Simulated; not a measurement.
Results of a calculation; reference values are marked as such.
Species: Mt I. Configuration: [Rn] 5f14 6d7 7s2 (a chosen configuration; the ground configuration is not known).

Level of theory: Dirac Kohn-Sham, exchange-only PBE, spin-unpolarised, spherical densities, point nucleus; open shells fill j = l - 1/2 first (a radial shooting solver on a logarithmic mesh with Libxc functionals).

Energy parts (hartree):
part                    energy
total              -44060.7577
kinetic             62243.4298
electron-nucleus  -121482.7590
Hartree             15838.6842
exchange             -660.1127

Orbitals (lengths in bohr, moments of r in powers of bohr):
| orbital | occ. | eigenvalue (hartree) | <r^2> |
|---|---|---|---|
| 1s1/2 | 2 | -6575.785 | 0.0001531 |
| 2s1/2 | 2 | -1318.371 | 0.002190 |
| 2p1/2 | 2 | -1275.806 | 0.001438 |
| 2p3/2 | 4 | -932.6535 | 0.002592 |
| 3s1/2 | 2 | -349.9934 | 0.01444 |
| 3p1/2 | 2 | -331.1278 | 0.01274 |
| 3p3/2 | 4 | -248.6346 | 0.01874 |
| 3d3/2 | 4 | -221.7872 | 0.01375 |
| 3d5/2 | 6 | -207.2859 | 0.01528 |
| 4s1/2 | 2 | -98.11772 | 0.06520 |
| 4p1/2 | 2 | -89.31773 | 0.06379 |
| 4p3/2 | 4 | -66.08080 | 0.08826 |
| 4d3/2 | 4 | -53.13922 | 0.08424 |
| 4d5/2 | 6 | -49.29997 | 0.09127 |
| 4f5/2 | 6 | -32.28369 | 0.07908 |
| 4f7/2 | 8 | -31.16762 | 0.08220 |
| 5s1/2 | 2 | -24.51929 | 0.2555 |
| 5p1/2 | 2 | -20.72763 | 0.2680 |
| 5p3/2 | 4 | -14.23438 | 0.3689 |
| 5d3/2 | 4 | -8.92615 | 0.4234 |
| 5d5/2 | 6 | -7.99869 | 0.4606 |
| 5f5/2 | 6 | -1.84606 | 0.6929 |
| 5f7/2 | 8 | -1.66585 | 0.7298 |
| 6s1/2 | 2 | -4.06489 | 1.114 |
| 6p1/2 | 2 | -2.78565 | 1.310 |
| 6p3/2 | 4 | -1.55342 | 1.993 |
| 6d3/2 | 4 | -0.22322 | 4.362 |
| 6d5/2 | 3 | -0.14453 | 5.471 |
| 7s1/2 | 2 | -0.26734 | 8.569 |
| 7p1/2 | 0 | -0.06917 | 18.61 |

The highest occupied level is 6d5/2 at -3.933 eV. The density falls to 0.001 e/bohr^3 at r = 4.61 bohr.

The run behind this needed 0.28 s of wall time on one thread (processor not recorded).
